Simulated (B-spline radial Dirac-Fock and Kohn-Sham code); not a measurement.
**Relativistic shifts of the levels of Rn⁸⁺**

System: radon as Rn⁸⁺, [Xe] 4f14 5d10.

Both columns are ΔSCF binding energies of the configuration average from a B-spline atomic structure program: non-relativistic Hartree-Fock with a point nucleus, and Dirac-Fock with a finite nucleus and the Coulomb interaction alone, averaged over the two j levels with weights 2j+1.

```csv
shell,Hartree-Fock (eV),Dirac-Fock (eV),shift (eV),shift (%)
1s,87921.6,99090.3,+11168.68,+12.70
2s,15205.3,18247.9,+3042.61,+20.01
2p,14650.9,15689.4,+1038.54,+7.09
3s,3840.3,4614.0,+773.69,+20.15
3p,3573.9,3869.4,+295.54,+8.27
3d,3081.8,3057.5,-24.28,-0.79
4s,1012.5,1216.3,+203.75,+20.12
4p,892.1,966.2,+74.11,+8.31
4d,670.1,662.1,-8.03,-1.20
4f,364.2,339.8,-24.45,-6.71
5s,283.0,328.0,+44.97,+15.89
5p,237.5,251.7,+14.13,+5.95
5d,158.4,155.8,-2.60,-1.64
```

Relativity binds 1s, 2s, 2p, 3s, 3p, 4s, 4p, 5s, 5p more strongly, among those listed most of all 3s in relative terms, and 3d, 4d, 4f, 5d more weakly, because the contracted s and p shells screen the nucleus better.

Values without a named source are computed, but for edge energies of neutral atoms, which are taken from tables.
